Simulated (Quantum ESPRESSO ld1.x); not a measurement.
The numbers below are computed, except where a source is named.
Input file for ld1.x (Quantum ESPRESSO 7.5):

```
 &input
    zed=87.0,
    iswitch=1,
    rel=0,
    dft='SLA-VWN',
    config='[Kr] 4d10 4f4',
    prefix='ld1',
    max_out_wfc=37,
    file_charge='ld1.rho',
 /
```

Command: `OMP_NUM_THREADS=1 ld1.x < ld1.in > ld1.out`

It prints (banner and zero overlaps left out):

```
     Program LD1 v.7.5 starts

     --------------------------- All-electron run ----------------------------

     atomic number is 87.00
     dft =SLA-VWN   lsd =0 sic =0 latt =0  beta=0.20 tr2=1.0E-14
     Exchange-correlation= SLA-VWN
                           (   1   2   0   0   0   0   0)
     mesh =2009 r(mesh) =  99.29467 a.u. xmin = -7.00 dx = 0.00800
     1 Ry =  13.60569312 eV

     n l     nl                  e(Ry)          e(Ha)          e(eV)
     1 0     1S 1( 2.00)     -6671.7630     -3335.8815    -90773.9597
     2 0     2S 1( 2.00)     -1228.7883      -614.3942    -16718.5171
     2 1     2P 1( 6.00)     -1190.1224      -595.0612    -16192.4405
     3 0     3S 1( 2.00)      -379.6038      -189.8019     -5164.7722
     3 1     3P 1( 6.00)      -361.1417      -180.5709     -4913.5834
     4 0     4S 1( 2.00)      -158.8284       -79.4142     -2160.9704
     4 1     4P 1( 6.00)      -150.4395       -75.2198     -2046.8341
     3 2     3D 1(10.00)      -326.6781      -163.3390     -4444.6818
     4 2     4D 1(10.00)      -135.0856       -67.5428     -1837.9331
     4 3     4F 1( 4.00)      -115.0218       -57.5109     -1564.9507

     final scf error:  6.8E-15 reached in  30 iterations

     Etot =  -43407.565786 Ry,  -21703.782893 Ha, -590590.019302 eV

     Ekin =   43398.153345 Ry,   21699.076672 Ha,  590461.956516 eV
     Encl =  -97604.850341 Ry,  -48802.425170 Ha,-1327981.641054 eV
     Eh   =   11458.207661 Ry,    5729.103830 Ha,  155896.857175 eV
     Exc  =    -659.076451 Ry,    -329.538226 Ha,   -8967.191940 eV
```

Run on one thread of a shared host, so times are rough (Intel(R) Xeon(R) Processor @ 2.60GHz): 0.42 s of CPU time, 1.5 s wall, 30 iterations on 2009 mesh points.
